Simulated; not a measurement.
Correlation energies from several functionals, in hartree. Species: N3+ [He] 2s2; Zn23+ [He] 2s2 2p3; Tc+ [Kr] 4d5 5s1. All-electron calculation, non-relativistic Kohn-Sham, exchange-only B88, spin-polarised, spherical densities, point nucleus. Program: a radial shooting solver on a logarithmic mesh with Libxc functionals. Every spin shell is full or empty, so the densities are truly spherical. Functionals are evaluated on that one density, not self-consistently.

| functional | N3+ | Zn23+ | Tc+ |
|---|---|---|---|
| PW92 | -0.29209 | -0.73844 | -3.8786 |
| Chachiyo | -0.28616 | -0.71731 | -3.8216 |
| PBE | -0.098619 | -0.22366 | -2.1150 |
| PBEsol | -0.12179 | -0.27651 | -2.4060 |
| LYP | -0.11999 | -0.27758 | -2.0298 |
| P86 | -0.11432 | -0.37269 | -2.3983 |
| PW91 | -0.11314 | -0.27996 | -2.2929 |
| AM05 | -0.25623 | -0.66237 | -3.6040 |
| Tao-Mo | -0.077109 | -0.19751 | -2.0325 |

Time and hardware: 3 timed runs behind this took 0.07 to 0.2 s of wall time each, on one thread (processor not recorded).
